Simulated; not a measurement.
Trial structure: C2H7OSi (intended: SMILES C[SiH](C)[O]), all coordinates scaled by 0.88.

```xyz
11

C     -1.1766    -0.5098     0.0494
Si    -0.1261     0.8510    -0.1342
C      1.2743    -0.1588     0.0691
O     -0.2579     1.7688     0.8342
H     -0.9070    -1.2427    -0.4910
H     -1.1992    -0.7531     0.9676
H     -2.0277    -0.1863    -0.2240
H     -0.1514     1.1595    -1.3856
H      1.2207    -0.6249     0.8954
H      1.9983     0.4572     0.0818
H      1.3526    -0.7609    -0.6626
```
Charge 0, spin multiplicity 2.

The numbers are results of B3LYP (VWN5)/def2-TZVP, unrestricted as run, not measurements.

After 12 energy evaluations the energy has fallen by 640.3 kJ/mol and the intended bonds are there. The end point (C1): minimum.

Final geometry:
```xyz
11

C     -1.5044    -0.5631     0.0125
Si    -0.1192     0.6770    -0.1974
C      1.5836    -0.0760     0.1289
O     -0.1714     1.8869     0.9398
H     -1.4301    -1.3458    -0.7481
H     -1.4711    -1.0331     0.9974
H     -2.4780    -0.0815    -0.1020
H     -0.1602     1.2405    -1.5733
H      1.6406    -0.4918     1.1350
H      2.3715     0.6663     0.0044
H      1.7386    -0.8793    -0.5972
```

At the end point <S²> = 0.75. Bonds are judged by distance (1.2 times the sum of covalent radii, 1.32 for bridging hydrogen, 1.5 where pieces are held stiffly; atoms across a flat four-ring of two O, N, S or halogen bridges, and doubly bridged s-block atoms, are not joined).
